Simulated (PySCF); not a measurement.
Someone meant to run CCSD/3-21G run with PySCF on C2H3O, doublet, at a GFN2-xTB geometry.

The PySCF input:
```python
from pyscf import gto, scf, cc

mol = gto.M(
    atom='''
C 
O  1 1.353182
C  2 1.427213 1 62.648016
H  1 1.074110 2 2.140029 3 122.984410
H  3 1.085445 2 114.680532 1 -112.715855
H  3 1.082650 5 115.688094 2 137.568304
''',
    basis='3-21g',
    spin=1,
    verbose=3,
)

mf = scf.UHF(mol)
mf.kernel()

mycc = cc.CCSD(mf)
mycc.kernel()
print('E(CCSD) = %.10f' % mycc.e_tot)
mf.analyze()
```

What the program printed (banner, timings and long lists left out):

```
converged SCF energy = -146.630681690801  <S^2> = 0.76448935  2S+1 = 2.0144372
E(UCCSD) = -146.908237989561  E_corr = -0.2775562987599509
E(CCSD) = -146.9082379896
**** MO energy ****
                             alpha | beta                alpha | beta
MO #1   energy= -20.87843403443    | -20.8719012833424  occ= 1 | 1
MO #2   energy= -11.2786141500721  | -11.2820065701038  occ= 1 | 1
MO #3   energy= -11.2688087309144  | -11.2426141203462  occ= 1 | 1
MO #4   energy= -1.99452613473849  | -1.97763033932539  occ= 1 | 1
MO #5   energy= -1.04392802520033  | -1.03791735648103  occ= 1 | 1
MO #6   energy= -0.913835747322256 | -0.878295711467022 occ= 1 | 1
MO #7   energy= -0.804728554460591 | -0.755990270862639 occ= 1 | 1
MO #8   energy= -0.724774202261671 | -0.716178481469979 occ= 1 | 1
MO #9   energy= -0.693622808289788 | -0.64307895291225  occ= 1 | 1
MO #10  energy= -0.594766256554252 | -0.57248332461692  occ= 1 | 1
MO #11  energy= -0.43820388562862  | -0.394417860106043 occ= 1 | 1
MO #12  energy= -0.376643134571705 | 0.162504861663249  occ= 1 | 0
MO #13  energy= 0.191379446369294  | 0.203282785069802  occ= 0 | 0
MO #14  energy= 0.262870350123268  | 0.269868919230075  occ= 0 | 0
MO #15  energy= 0.268944165698988  | 0.285136721765759  occ= 0 | 0
MO #16  energy= 0.318342300862152  | 0.330421431217186  occ= 0 | 0
MO #17  energy= 0.45311867096581   | 0.480639032345025  occ= 0 | 0
MO #18  energy= 0.587027320525928  | 0.590910404872873  occ= 0 | 0
MO #19  energy= 0.83135311557958   | 0.834594441121357  occ= 0 | 0
MO #20  energy= 0.897918754284668  | 0.921789515880603  occ= 0 | 0

To work with the spin densities directly, `use mulliken_meta_spin()` only printing them here.

 ** Mulliken spin pop alpha/beta on meta-lowdin orthogonal AOs **
 ** Mulliken Spin Density (per atom)  **
spin density of  0 C =      0.97367
spin density of  1 O =      0.07609
spin density of  2 C =     -0.09258
spin density of  3 H =     -0.00567
spin density of  4 H =      0.02457
spin density of  5 H =      0.02392
 ** Mulliken pop alpha/beta on meta-lowdin orthogonal AOs **
 ** Mulliken atomic charges   ( Nelec_alpha | Nelec_beta ) **
charge of  0C =     -0.02030  (     3.49699      2.52331 )
charge of  1O =     -0.57465  (     4.32537      4.24928 )
charge of  2C =      0.01948  (     2.94397      3.03655 )
charge of  3H =      0.31012  (     0.34210      0.34777 )
charge of  4H =      0.13255  (     0.44601      0.42144 )
charge of  5H =      0.13280  (     0.44556      0.42164 )
Dipole moment(X, Y, Z, Debye):  0.15154,  0.01804,  3.30703
```

Q: Why isn't this the intended calculation, and what should change?

A: The angle in row 4 of the Z-matrix is in radians. The run ends without an error, but with the wrong result: -146.90824 Eh against -151.66058 Eh for the correct input (4.75 Eh). Signs: nuclear repulsion 83.55 Eh in place of 69.43 Eh. Mend: give it in degrees.
```diff
 C  2 1.427213 1 62.648016
-H  1 1.074110 2 2.140029 3 122.984410
+H  1 1.074110 2 122.614621 3 122.984410
 H  3 1.085445 2 114.680532 1 -112.715855
```
